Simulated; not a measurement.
Reaction (formal exchange of groups at a Ge–Si bond): `[SiH3][GeH2][SiH2][GeH2][SiH3]` + `C#CF` → `C#[C][GeH2][SiH3]` + `F[SiH2][GeH2][SiH3]`

Program: an electronic-structure code. Geometries: PBE0-D4/def2-TZVP. ΔE: electronic, gas phase. CCSD(T)/CBS adds triple-zeta CCSD(T) − MP2 to the extrapolated MP2 energy (def2 sets, frozen cores). This one scheme is used for every species. DFT in def2-TZVPP. B3LYP here is the variant with VWN-RPA as its local correlation; programs differ in this. For Ge outer-core shells are correlated without core-valence functions, which leaves a few kJ/mol of doubt a bond. Scalar relativity is left out up to krypton. One conformer a species, not always the lowest.

Q: Is it downhill or uphill in electronic energy at CCSD(T)/CBS, and by how much? (An estimate is asked.)

A: Computed: Downhill: ΔE = -248.8 kJ/mol.

Q: What do these levels give: r2SCAN-D4, B3LYP-D4, ωB97X-V, ωB97M-V, PBE, r2SCAN, PBE0, HF/def2-TZVPP, CCSD(T)/def2-TZVPP, SCS-MP2/def2-QZVPP, MP2/CBS(def2), CCSD/CBS(def2)? (An estimate is asked.)

A: the program gave: r2SCAN-D4 -231.1, B3LYP-D4 -232.2, ωB97X-V -235.2, ωB97M-V -238.3, PBE -213.7, r2SCAN -234.0, PBE0 -222.8, HF/def2-TZVPP -277.1, CCSD(T)/def2-TZVPP -246.1, SCS-MP2/def2-QZVPP -265.4, MP2/CBS(def2) -259.5, CCSD/CBS(def2) -253.6 kJ/mol.

Largest T1 diagnostic among the species: 0.013.

The D4 term adds +14.2 kJ/mol with B3LYP and +8.6 kJ/mol with PBE0; it sums over pairs of atoms, weighted by their polarisabilities, and B3LYP, whose exchange is more repulsive, gets the larger term. From PBE to PBE0 (25 % exact exchange), in def2-TZVPP and without D4, ΔE moves by −9.1 kJ/mol. In def2-TZVPP, CCSD(T) changes the Hartree–Fock value by +30.9 kJ/mol (the triples alone add +4.8 kJ/mol) and MP2 changes it by +20.2 kJ/mol.

Wall-clock times of runs on species here (4 to 17 atoms): PBE0-D4/def2-TZVPP single point (4 runs), 1.6 to 6.5 s each on 2 to 4 threads, plus one NVIDIA H100 GPU for one of the runs; CCSD(T)/def2-TZVPP single point (4 runs), 9 s to 2 min each on 2 to 4 threads, plus one NVIDIA H100 GPU for one of the runs. They ran on various AMD EPYC, Arm Neoverse and Intel Xeon processors (where recorded). Some hosts and some GPUs were shared with other jobs. The program was a development build.
